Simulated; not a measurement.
Reactions of FH₆SbSi₂, SMILES `[F][Sb]([SiH3])[SiH3]`.

Computed with an electronic-structure code on PBE0-D4/def2-TZVP structures; ΔE is electronic, products minus reactants. CCSD(T)/CBS adds triple-zeta CCSD(T) − MP2 to the extrapolated MP2 energy (def2 sets, frozen cores). This one scheme is used for every species. def2 core potentials past Kr. For Sb outer-core shells are correlated without core-valence functions, which leaves a few kJ/mol of doubt a bond. Scalar relativity is left out up to krypton. Each species was taken in one conformer, which may not be the lowest.

Problem. Order these by ΔE at CCSD(T)/CBS, lowest first. (Best estimate.)
A. `[F][Sb]([SiH3])[SiH3]` + `C[O][Zn][OH]` → `C[O][Zn][O][SiH3]` + `[F][SbH][SiH3]`
B. `[F][Sb]([SiH3])[SiH3]` + `C=C=N` → `N=C=C[SiH3]` + `[F][SbH][SiH3]`
C. `[F][Sb]([SiH3])[SiH3]` + `OB(O)O` → `OB(O)O[SiH3]` + `[F][SbH][SiH3]`
D. `[F][Sb]([SiH3])[SiH3]` + `C=CS` → `C=CS[SiH3]` + `[F][SbH][SiH3]`

Solution. A (-70.0 kJ/mol), C (-51.6 kJ/mol), D (-17.9 kJ/mol), B (+15.2 kJ/mol).

Largest T1 diagnostic: 0.017, for `C[O][Zn][OH]`.

Wall times of runs on species here: PBE0-D4/def2-TZVP vibrational analysis (9 runs), 15 s to 6 min each. They ran on 2 to 4 threads of various AMD EPYC, Arm Neoverse and Intel Xeon processors (where recorded), plus one NVIDIA H100 GPU for one of the runs. Some shared hosts and GPUs; development build.
